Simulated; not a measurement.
Input (SVWN5/def2-TZVP):

Input:
```yaml
crystal:
  periodic: [false, false, false]
  atoms:
    - {symbol: Si, position_ang: [0.37905529, 0.37458605, 1.09033515]}
    - {symbol: Cl, position_ang: [1.11439094, 1.83057975, -0.21844460]}
    - {symbol: Br, position_ang: [-0.69289771, -1.03897316, -0.33003239]}
basis:
  gaussian:
    orbitals: def2-TZVP
hamiltonian:
  xc: {name: SVWN5}
relax: {f_tol: 0.003, max_steps: 100}
```

Output:

```
WARN dft: RAYON_NUM_THREADS=1 ignored (pool sized by the plan → 1); use --threads N
Functional definition: SVWN5
integrals: 0.05 GiB planned
884 factors; their error is unknown
mean field: 0.32 GiB planned
mean field evaluation 1: about -90280.4751 eV, gradient 1.8e1 eV
mean field evaluation 2: about -90280.0950 eV, gradient 2.1e1 eV
mean field evaluation 4: about -90281.1017 eV, gradient 2.2e0 eV
mean field evaluation 8: about -90281.0869 eV, gradient 6.4e-2 eV
mean field evaluation 16: about -90281.0869 eV, gradient 5.9e-5 eV
mean field -90281.08693083 eV, -3317.7687499894 hartree, gradient 5.9e-5 eV, S^2 0.000000; 0 other end points of the search recorded, 0 dependent functions left out
the calculation of the forces begins
reference -90281.08695982 eV, -3317.7687510549 hartree; 33, 33 occupied and 89, 89 virtual orbitals, 884 factors
relax step   1: F+E_penalty+E_count = -90281.08693083 eV  Δ(F+E_penalty+E_count) = +0.000e0 eV  max|allowed force component| = 3.615e-1 eV/Å  Δτ_max = 0.0000 Å  (27 SCF iters, accepted)
these checks for a lower state are left out or cut short: starts, cluster_reference, orbital_swaps, neighbouring_geometries, increment
integrals: 0.05 GiB planned
884 factors; their error is unknown
mean field: 0.32 GiB planned
mean field -90281.09526912 eV, -3317.7690564160 hartree, gradient 1.5e-5 eV, S^2 0.000000; 0 other end points of the search recorded, 0 dependent functions left out
the calculation of the forces begins
reference -90281.09529796 eV, -3317.7690574757 hartree; 33, 33 occupied and 89, 89 virtual orbitals, 884 factors
relax step   2: F+E_penalty+E_count = -90281.09526912 eV  Δ(F+E_penalty+E_count) = -8.338e-3 eV  max|allowed force component| = 1.099e-1 eV/Å  Δτ_max = 0.0347 Å  (29 SCF iters, accepted)
these checks for a lower state are left out or cut short: starts, cluster_reference, orbital_swaps, neighbouring_geometries, increment
integrals: 0.05 GiB planned
884 factors; their error is unknown
mean field: 0.32 GiB planned
mean field evaluation 32: about -90281.0959 eV, gradient 1.4e-5 eV
mean field -90281.09590324 eV, -3317.7690797194 hartree, gradient 1.4e-5 eV, S^2 0.000000; 0 other end points of the search recorded, 0 dependent functions left out
the calculation of the forces begins
reference -90281.09593208 eV, -3317.7690807792 hartree; 33, 33 occupied and 89, 89 virtual orbitals, 884 factors
relax step   3: F+E_penalty+E_count = -90281.09590324 eV  Δ(F+E_penalty+E_count) = -6.341e-4 eV  max|allowed force component| = 1.190e-3 eV/Å  Δτ_max = 0.0088 Å  (30 SCF iters, accepted)
integrals: 0.05 GiB planned
884 factors; their error is unknown
mean field: 0.32 GiB planned
mean field -90281.09590324 eV, -3317.7690797194 hartree, gradient 1.4e-5 eV, S^2 0.000000; 1 other end points of the search recorded, 0 dependent functions left out
the calculation of the forces begins
reference -90281.09593208 eV, -3317.7690807792 hartree; 33, 33 occupied and 89, 89 virtual orbitals, 884 factors
Total energy: -90281.09593208 eV, -3317.7690807792 hartree
Atom 0 at     0.377032     0.371954     1.087487 Å, force     0.000687     0.001190    -0.000422 eV/Å
Atom 1 at     1.100703     1.808833    -0.219229 Å, force    -0.000435    -0.000860     0.000771 eV/Å
Atom 2 at    -0.677187    -1.014595    -0.326400 Å, force    -0.000252    -0.000330    -0.000348 eV/Å
Dipole moment:     0.027261     0.008601     0.164509 e Å
```
